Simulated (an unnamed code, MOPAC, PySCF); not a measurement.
System: NH4 (charge 0, doublet). SMILES: N.[H]
Structure (B3LYP-D3(BJ)/def2-TZVP (unnamed code) minimum search):
```xyz
5

N      0.1718     0.2172     0.1794
H     -0.2917    -0.4540     0.7796
H     -0.5334     0.6893    -0.3733
H      0.7830    -0.2884    -0.4502
H     -1.1605    -1.4673    -1.2118
```
Charge 0, spin multiplicity 2.

Unscaled harmonic wavenumbers (cm⁻¹) in rising order, each level at the stationary point that it reaches from this structure (no distance between atoms moves by over 0.3 Å); the order of modes can differ between levels, and a negative number is imaginary. B3LYP-D3(BJ)/def2-TZVP (PySCF, at the structure above): 194, 194, 249, 972, 1662, 1662, 3472, 3601, 3601.

AM1 (MOPAC): 29, 29, 335, 1161, 1764, 1764, 3456, 3456, 3529. Zero-point energy 22.2 against 22.3 kcal/mol; where all levels lie over 400 cm⁻¹, the wavenumbers are on average 1.042 times those of B3LYP-D3(BJ)/def2-TZVP.

PM6 (MOPAC): -87, -87, 166, 1165, 1644, 1644, 2836, 2836, 2899. Zero-point energy 18.9 against 22.3 kcal/mol; where all levels lie over 400 cm⁻¹, the wavenumbers are on average 0.931 times those of B3LYP-D3(BJ)/def2-TZVP. This level finds the structure a saddle point. The zero-point energy leaves imaginary modes out.

B3LYP/6-31G* (unnamed code): 254, 254, 380, 1069, 1711, 1711, 3453, 3594, 3594. Zero-point energy 22.9 against 22.3 kcal/mol; where all levels lie over 400 cm⁻¹, the wavenumbers are on average 1.025 times those of B3LYP-D3(BJ)/def2-TZVP.
